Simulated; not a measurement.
Consider the redistribution: `[OH][Cd][Cl]` + `CC[CH2][ZnH]` → `C[CH2][Cd][OH]` + `Cl[CH2][ZnH]`.

Calculated with an electronic-structure code (gas phase, PBE0-D4/def2-TZVP geometries, no zero-point term in ΔE). CCSD(T)/CBS adds triple-zeta CCSD(T) − MP2 to the extrapolated MP2 energy (def2 sets, frozen cores). DFT in def2-TZVPP. B3LYP here is the variant with VWN-RPA as its local correlation; programs differ in this. def2 core potentials past Kr. For Cd outer-core shells are correlated without core-valence functions, which leaves a few kJ/mol of doubt a bond. Scalar relativity is left out up to krypton. Each species was taken in one conformer, which may not be the lowest.

| level | ΔE (kcal/mol) | difference from CCSD(T)/CBS |
| --- | --- | --- |
| PBE-D4 | 34.2 | -3.7 |
| r2SCAN-D4 | 37.0 | -0.9 |
| PBE0-D4 | 37.4 | -0.5 |
| B3LYP-D4 | 36.4 | -1.5 |
| ωB97X-V | 38.5 | 0.6 |
| ωB97M-V | 37.9 | 0.0 |
| B2PLYP | 36.4 | -1.5 |
| PBE | 33.9 | -4.0 |
| r2SCAN | 36.8 | -1.1 |
| PBE0 | 37.1 | -0.8 |
| B3LYP | 36.0 | -1.9 |
| HF/def2-TZVPP | 45.3 | 7.4 |
| MP2/def2-TZVPP | 35.3 | -2.6 |
| SCS-MP2/def2-TZVPP | 36.1 | -1.8 |
| CCSD/def2-TZVPP | 37.9 | 0.0 |
| CCSD(T)/def2-TZVPP | 36.6 | -1.3 |
| HF/def2-QZVPP | 45.7 | 7.8 |
| MP2/def2-QZVPP | 36.3 | -1.6 |
| SCS-MP2/def2-QZVPP | 37.0 | -0.9 |
| HF/CBS(def2) | 45.8 | 7.9 |
| MP2/CBS(def2) | 36.7 | -1.2 |
| CCSD/CBS(def2) | 39.3 | 1.4 |
| CCSD(T)/CBS | 37.9 | 0 |

Largest T1 diagnostic among the species: 0.015.

From PBE to PBE0 (25 % exact exchange), in def2-TZVPP and without D4, ΔE moves by +3.2 kcal/mol. In def2-TZVPP, CCSD(T) changes the Hartree–Fock value by −8.7 kcal/mol (the triples alone add −1.3 kcal/mol) and MP2 changes it by −9.9 kcal/mol.

CCSD(T)/CBS has its own doubt, a few kJ/mol and more with outer-core shells, so smaller differences from it don't rank the levels.

Wall times of runs on species here (4 to 12 atoms): PBE-D4/def2-TZVPP single point (4 runs), 1.6 to 3.1 s each; B3LYP-D4/def2-TZVPP single point (4 runs), 2.6 to 6.5 s each; wB97X-V/def2-TZVPP single point (4 runs), 5.5 to 9.5 s each; wB97M-V/def2-TZVPP single point (4 runs), 7 to 14 s each; PBE0-D4/def2-TZVP relaxation (4 runs), 14 to 53 s each; CCSD(T)/def2-TZVPP single point (2 runs), 17 s to 3 min each. They ran on 2 to 4 threads of Arm Neoverse V1 or Arm Neoverse V2 (where recorded). Some hosts were shared with other jobs. The program was a development build.
